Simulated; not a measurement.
# Abstraction of F: InH2F + CHBrF → InH2 + CHBrF2

Gas-phase species: InH2F `[F][InH2]`, singlet; CHBrF `F[CH]Br`, doublet; InH2 `[InH2]`, doublet; CHBrF2 (bromodifluoromethane) `FC(F)Br`, singlet. A radical takes F: the energy is the difference in strength between the In–F bond broken and the C–F bond made.

Shapes, held fixed at every level: PBE0-D4/def2-TZVP. Programs: an electronic-structure code. The zero-point and thermal change to 298 K, harmonic and unscaled (PBE0-D4/def2-TZVP), is +3.5 kJ/mol.

```
                level                    kind  ΔH(298 K) (kJ/mol)  less CCSD(T)/def2-TZVPP
       MP2/def2-TZVPP     perturbation theory                +4.0                     -0.7
     SPW92/def2-TZVPP                     LDA               -19.3                    -24.0
  BHLYP-D4/def2-TZVPP           global hybrid                +8.6                     +3.9
r2SCAN0-D4/def2-TZVPP           global hybrid                +7.9                     +3.2
   wB97M-V/def2-TZVPP  range-separated hybrid                +0.9                     -3.8
    B2PLYP/def2-TZVPP           double hybrid               +11.5                     +6.8
     CCSD(T)/def2-SVP   coupled cluster or CI               -11.9                    -16.6
   CCSD(T)/def2-TZVPP   coupled cluster or CI                +4.7                      0.0
```

The highest level, CCSD(T)/def2-TZVPP, gives ΔH(298 K) = +4.7 kJ/mol; the levels span -19.3 to +11.5. They disagree on the sign: 6 of 8 are positive. The column of differences is taken from that level and isn't an error. No measured value is set beside it here. Open shells run unrestricted. For atoms past krypton def2 sets carry core potentials with scalar relativity. Relativity is left out for Br. Outer-core shells of Br, In are correlated, in sets that cover them unevenly.

Timing: 32 timed runs behind this (inputs of 3 to 5 atoms) needed 0.45 to 41 s of wall time each (median 2.4 s), on 2 to 4 threads of Arm Neoverse V1 (where recorded). Of these: CCSD(T)/def2-SVP single point (4 runs), 0.5 to 3.8 s each; r2SCAN0-D4/def2-TZVPP single point (4 runs), 1.2 to 3.2 s each; wB97M-V/def2-TZVPP single point (4 runs), 2.9 to 7.5 s each; PBE0-D4/def2-TZVP vibrational analysis (4 runs), 11 to 41 s each. This isn't a like-for-like benchmark. Some hosts were shared with other jobs. The program was a development build.
